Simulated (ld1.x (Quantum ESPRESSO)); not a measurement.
**BP86 RRKJ dataset for astatine (At), scalar-relativistic all-electron reference.**

astatine, norm-conserving RRKJ (Kleinman–Bylander form), made with ld1.x (Quantum ESPRESSO) 7.5 (BP86, scalar-relativistic). Core [Xe] 4f14 5d10, reference 6s2 6p5. Waves: 6p (bound): rc 1.95 bohr; 6d channel at -0.15 Ry: rc 1.70 bohr; 6s (bound): rc 1.50 bohr. Local part: the s channel. Core correction: Bessel-smoothed model core inside 1.50 bohr. rho0 = 0.01.

All-electron outer shells of the reference configuration (BP86, scalar-relativistic, ld1.x):

| shell | level (eV) | outermost node (bohr) | outermost maximum (bohr) |
| --- | --- | --- | --- |
| 5p | -116.94 | 0.46 | 0.81 |
| 5d | -39.71 | 0.49 | 0.97 |
| 6s | -19.52 | 0.93 | 1.70 |
| 6p | -6.79 | 1.07 | 2.16 |

(1) Does the generator finish with these settings?

Answers

(1) No. ld1.x (Quantum ESPRESSO) 7.5 stopped with "compute_chi: n is too large": the Bessel-function wave could not be built (negative determinant in compute_phi), and the routine for χ then failed on it.

The calculation behind this lasted 0.11 s of wall time on one thread (processor not recorded).
